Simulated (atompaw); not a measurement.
## What the settings do to the PAW (atompaw) potential of Si (Z = 14)

Base potential:

- Element: silicon (Si)
- Generator: atompaw 4.2.0.5
- Type: PAW
- Functional: LDA (PW92)
- Relativity: non-relativistic
- Frozen core: [Ne]
- Valence charge: 4
- Reference configuration: 3s2 3p1.75 (charge +0.25)
- Partial waves: 3s (bound): rc 2.05 bohr; 3s channel at 3.6 Ry: rc 2.05 bohr; 3p (bound): rc 2.05 bohr; 3p channel at 1.35 Ry: rc 2.00 bohr
- Local potential: bessel scheme, radius 1.60 bohr
- Core correction: smooth core density matched at 1.35 bohr
- Augmentation charge: sinc compensation charge, radius 2.05 bohr; PAW radius 2.05 bohr; waves and projectors: custom polynom vanderbiltortho

Cutoffs, loose and tight: the cutoffs (Ry, on a coarse ladder) from which the occupation-weighted sum of valence levels, in a spherical-Bessel basis at the reference potential, stays within 10 and 1 mRy of its value at 400 Ry. They see the waves, projectors and local potential, not the compensation charge or the core. A dash means not determined.

```tsv
change	outcome	cutoff, loose	cutoff, tight	bound ghosts
base	generated	8 Ry	12 Ry	none
augmentation sinc compensation charge, radius 1.74 bohr; PAW radius 2.05 bohr; waves and projectors: custom polynom vanderbiltortho	generated	8 Ry	12 Ry	none
scalar-relativistic	generated	8 Ry	12 Ry	none
functional PBE	generated	8 Ry	15 Ry	none
augmentation sinc compensation charge, radius 2.05 bohr; PAW radius 2.05 bohr; waves and projectors: custom rrkj gramschmidtortho	generated	8 Ry	15 Ry	none
all radii scaled by about 1.14 (s 2.34, p 2.34 bohr); local potential bessel scheme, radius 1.84 bohr; augmentation sinc compensation charge, radius 2.34 bohr; PAW radius 2.34 bohr; waves and projectors: custom polynom vanderbiltortho; core correction smooth core density matched at 1.54 bohr	generated	6 Ry	10 Ry	none
reference 3s2 3p2	generated	8 Ry	12 Ry	none
wave 3s channel at 3.6 Ry: rc 2.05 bohr becomes 3s channel at 3.6 Ry: rc 1.78 bohr	generated	8 Ry	12 Ry	none
```

(1) What comes out with this change to the base: wave 3p (bound): rc 2.05 bohr becomes 3p (bound): rc 1.42 bohr?

(2) What comes out with this change to the base: local potential bessel scheme, radius 1.98 bohr?

Results:

(1) outcome: generated; cutoff, loose: 10 Ry; cutoff, tight: 35 Ry; bound ghosts: none.

(2) outcome: failed: atompaw: The overlap operator has at least one negative eigenvalue!. Cause: the overlap operator built from these waves and projectors is not positive definite.

Run times: 10 timed runs behind this (1 unconverged or failed) lasted 0.11 to 0.58 s of wall time each (median 0.26 s), on one thread (processor not recorded).
